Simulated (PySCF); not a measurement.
# Mayer bond orders and bond lengths

Species: 2,6-dimethylpyridinium, C7H10N (charge +1).
Atom-mapped SMILES: `[CH3:1][c:2]1[cH:3][cH:4][cH:5][c:6]([CH3:7])[nH+:8]1` (hydrogens: H9, H10, H11 on C1; H12 on C3; H13 on C4; H14 on C5; H15, H16, H17 on C7; H18 on N8)

Cartesian coordinates in Å at the PBE0-D3(BJ)/def2-SVP level; atoms count from 1:
```xyz
18
C7H10N angstrom
C     -2.0676   -1.4868    0.5381
C     -0.9099   -0.5759    0.3272
C     -1.0260    0.7741    0.0224
C      0.1242    1.5396   -0.1548
C      1.3854    0.9614   -0.0275
C      1.4917   -0.3890    0.2780
C      2.7837   -1.1092    0.4408
N      0.3403   -1.0814    0.4381
H     -2.7159   -1.4906   -0.3511
H     -2.6769   -1.1374    1.3855
H     -1.7551   -2.5202    0.7416
H     -2.0190    1.2157   -0.0748
H      0.0371    2.6020   -0.3949
H      2.2934    1.5507   -0.1638
H      2.6429   -2.1781    0.6512
H      3.3905   -1.0132   -0.4721
H      3.3631   -0.6682    1.2664
H      0.4224   -2.0725    0.6617
```

Bond orders from the PBE0/pcSseg-1 density (PySCF). Geometry: PBE0-D3(BJ)/def2-SVP; no solvent, vibrations or thermal averaging.

Where do the orders between heavy atoms depart from those drawn in the SMILES?

The largest departure is 0.299, at C6–N8 (drawn aromatic, 1.201) and N8–C2 (drawn aromatic, 1.201), counting aromatic bonds as 1.5. The bonds drawn aromatic range from 1.20 to 1.41.

Set the Mayer orders of the bonds beside their lengths.

| bond | drawn as | length (Å) | Mayer order |
| --- | --- | --- | --- |
| C1–C2 | single | 1.488 | 1.068 |
| C2–C3 | aromatic | 1.389 | 1.356 |
| C3–C4 | aromatic | 1.393 | 1.413 |
| C4–C5 | aromatic | 1.393 | 1.413 |
| C5–C6 | aromatic | 1.389 | 1.357 |
| C6–C7 | single | 1.488 | 1.068 |
| C6–N8 | aromatic | 1.353 | 1.201 |
| N8–C2 | aromatic | 1.353 | 1.201 |
| C1–H9 | single | 1.100 | 0.926 |
| C1–H10 | single | 1.101 | 0.925 |
| C1–H11 | single | 1.099 | 0.935 |
| C3–H12 | single | 1.091 | 0.967 |
| C4–H13 | single | 1.093 | 0.954 |
| C5–H14 | single | 1.091 | 0.967 |
| C7–H15 | single | 1.098 | 0.935 |
| C7–H16 | single | 1.100 | 0.927 |
| C7–H17 | single | 1.101 | 0.925 |
| N8–H18 | single | 1.019 | 0.888 |

By pair of heavy elements: C–C: lowest C1–C2 and C6–C7 (1.068, 1.488 Å), highest C3–C4 and C4–C5 (1.413, 1.393 Å); in 4 of the 15 pairs the longer bond (by over 0.003 Å) has the higher order (by 0.02 or more). C–N: all 2 within 0.02 of one another (1.201 to 1.201). Bonds named together lie within 0.004.

Sum the orders of all bonds at each heavy atom with more than one neighbour and set the sums beside the valence in the SMILES.

C1 3.854 (drawn 4), C2 3.625 (drawn 4), C3 3.736 (drawn 4), C4 3.780 (drawn 4), C5 3.737 (drawn 4), C6 3.626 (drawn 4), C7 3.855 (drawn 4), N8 3.290 (drawn 4). Orders between atoms that aren't bonded are not in these sums.

For a closed shell the Mayer order of atoms A and B is Σ (PS)μν (PS)νμ over the basis functions μ on A and ν on B, with P the density and S the overlap matrix.

The run behind these numbers computed NMR shieldings as well. Time: 24 s wall; peak memory 1.2 GiB. Hardware: an Arm Neoverse V1 with one thread, shared host with 32 logical CPUs at a one-minute load of 20.
